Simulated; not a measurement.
Born–Oppenheimer molecular dynamics of BClFH3OS (8 atoms, charge 0, multiplicity 1). It starts at the highest image of a converged band. Of that band: The profile has 2 maxima (images 1, 4) with wells between them (image 2): this band takes more than one step, which may be the mechanism or a detour left from its start path. A structure lower than the first end lies on the path between it and the top, so the climb from that side starts below the end, which may itself be a saddle point or a shallow side well. Neighbouring images differ by up to 2.4 eV, so the band resolves the path poorly. A vibrational analysis at the climbing image gives one clearly imaginary mode, 1632i cm⁻¹: a first-order saddle point.

The calculation used an electronic-structure code, RHF/def2-SVP.

| Property | Result |
| --- | --- |
| ensemble | NVE (velocity Verlet) |
| time step | 0.5 fs |
| steps asked | 200 |
| starting velocities drawn for | 100 K |
| seed | 6723 |

First frame:

```xyz
8
Properties=species:S:1:pos:R:3
B -0.017 0.277 -0.003
F -0.176 -0.106 1.530
O 1.224 -0.038 -0.440
H 1.279 -0.833 -0.948
Cl -1.481 -0.334 -0.870
S -0.099 2.227 0.548
H -1.419 2.405 0.448
H -0.170 1.051 1.654
```

Question: What does the run give?

Answer: The run went to its last step.

```json
{"steps done": "200", "time covered": "100 fs", "mean temperature over the second half": "1616 K", "spread of the potential energy over the second half": "7.6 meV per atom", "mean potential energy of the second half above the start": "-147.1 meV per atom"}
```

The conserved energy stayed within 0.35 meV per atom of its start (net change 0.12 meV per atom), so the integration is sound. The kinetic energy rose, since the run started high on the potential surface and went downhill. It ends in pieces (BClH2OS + FH), so much of that is their flight and rotation, not heat. A run of 0.1 ps of so small a system gives no equilibrium averages. The orbitals stay closed-shell, which can raise the energy where a bond breaks towards radicals; this wasn't checked here.

Question: What happens to the structure?

Answer: Between its relaxed ends the band would form B1–S6, F2–H8 and break B1–F2, S6–H8. These pairs go: B1–S6 2.03 → 1.81 Å, F2–H8 1.16 → 0.95 Å, B1–F2 1.59 → 4.64 Å, S6–H8 1.62 → 4.59 Å. In the last frame they stand as after the step (other bonds may differ from the relaxed reactants and products). It ends as BClH2OS + FH. Pairs count as bonded within 1.25 times the sum of covalent radii (0.12 Å more for H–H). The details hang on the random start.

Question: How do temperature and energy run in time?

Answer: 
```json
{"time (fs)": "0", "T (K)": "100", "potential energy less start (eV)": "0.000", "conserved less start (meV/atom)": "0.00"}
{"time (fs)": "5", "T (K)": "92", "potential energy less start (eV)": "0.006", "conserved less start (meV/atom)": "0.03"}
{"time (fs)": "10", "T (K)": "278", "potential energy less start (eV)": "-0.138", "conserved less start (meV/atom)": "-0.03"}
{"time (fs)": "15", "T (K)": "578", "potential energy less start (eV)": "-0.372", "conserved less start (meV/atom)": "-0.16"}
{"time (fs)": "20", "T (K)": "831", "potential energy less start (eV)": "-0.568", "conserved less start (meV/atom)": "-0.17"}
{"time (fs)": "25", "T (K)": "976", "potential energy less start (eV)": "-0.679", "conserved less start (meV/atom)": "0.14"}
{"time (fs)": "30", "T (K)": "1270", "potential energy less start (eV)": "-0.910", "conserved less start (meV/atom)": "-0.28"}
{"time (fs)": "35", "T (K)": "1444", "potential energy less start (eV)": "-1.045", "conserved less start (meV/atom)": "-0.29"}
{"time (fs)": "40", "T (K)": "1446", "potential energy less start (eV)": "-1.043", "conserved less start (meV/atom)": "0.13"}
{"time (fs)": "45", "T (K)": "1626", "potential energy less start (eV)": "-1.186", "conserved less start (meV/atom)": "-0.31"}
{"time (fs)": "50", "T (K)": "1665", "potential energy less start (eV)": "-1.216", "conserved less start (meV/atom)": "-0.24"}
{"time (fs)": "55", "T (K)": "1663", "potential energy less start (eV)": "-1.211", "conserved less start (meV/atom)": "0.13"}
{"time (fs)": "60", "T (K)": "1765", "potential energy less start (eV)": "-1.294", "conserved less start (meV/atom)": "-0.32"}
{"time (fs)": "65", "T (K)": "1690", "potential energy less start (eV)": "-1.235", "conserved less start (meV/atom)": "-0.21"}
{"time (fs)": "70", "T (K)": "1586", "potential energy less start (eV)": "-1.151", "conserved less start (meV/atom)": "0.14"}
{"time (fs)": "75", "T (K)": "1639", "potential energy less start (eV)": "-1.196", "conserved less start (meV/atom)": "-0.34"}
{"time (fs)": "80", "T (K)": "1558", "potential energy less start (eV)": "-1.132", "conserved less start (meV/atom)": "-0.18"}
{"time (fs)": "85", "T (K)": "1504", "potential energy less start (eV)": "-1.088", "conserved less start (meV/atom)": "0.15"}
{"time (fs)": "90", "T (K)": "1657", "potential energy less start (eV)": "-1.210", "conserved less start (meV/atom)": "-0.34"}
{"time (fs)": "95", "T (K)": "1551", "potential energy less start (eV)": "-1.126", "conserved less start (meV/atom)": "-0.11"}
{"time (fs)": "100", "T (K)": "1509", "potential energy less start (eV)": "-1.092", "conserved less start (meV/atom)": "0.12"}
```

Run time: 4.5 min on 1 thread of Arm Neoverse V2, on a shared host, peak memory 0.17 GiB.
